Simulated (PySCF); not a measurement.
# Ra⁷⁴⁺: ionisation energy

Ra⁷⁴⁺ [Ne] 3s2 3p2 [3p1/2^2, M_J = 0] → Ra⁷⁵⁺ [Ne] 3s2 3p1 [3p1/2^1, M_J = 1/2], as a difference of total energies. Calculation: PySCF 2.14, in an uncontracted even-tempered set (17 s from 28 bohr⁻², ratio 2.4; 15 p from 37 bohr⁻², ratio 2.4; 4 d from 120 bohr⁻², ratio 2.6; 4 f from 180 bohr⁻², ratio 2.6); the two-component X2C-1e Hamiltonian. Correlated levels: 1s2 frozen; the 50 highest virtual spinors dropped. "Screened" scales the spin-orbit matrix elements by Boettger's factors to mimic the two-electron term; Breit and QED terms are absent.

| method | ionisation energy (eV) |
| --- | --- |
| GHF (spin-free) | 9605.7 |
| GMP2 (spin-free) | 9606.7 |
| GHF (screened spin-orbit) | 10199.0 |
| GMP2 (screened spin-orbit) | 10200.8 |

Breit and QED terms and the two-electron picture change are absent.

The spin-free rows relax to the high-spin LS determinant and lack the spin-orbit shift.

The labels give the starting determinants; with spin-orbit coupling the two ends relaxed to ⟨J²⟩ = 0.00, ⟨L²⟩ = 1.37, ⟨S²⟩ = 1.37 and ⟨J²⟩ = 0.75, ⟨L²⟩ = 2.06, ⟨S²⟩ = 0.81.

For comparison: 10190 ± 90 eV (theoretical estimate listed by NIST; NIST Atomic Spectra Database, ionization energies).
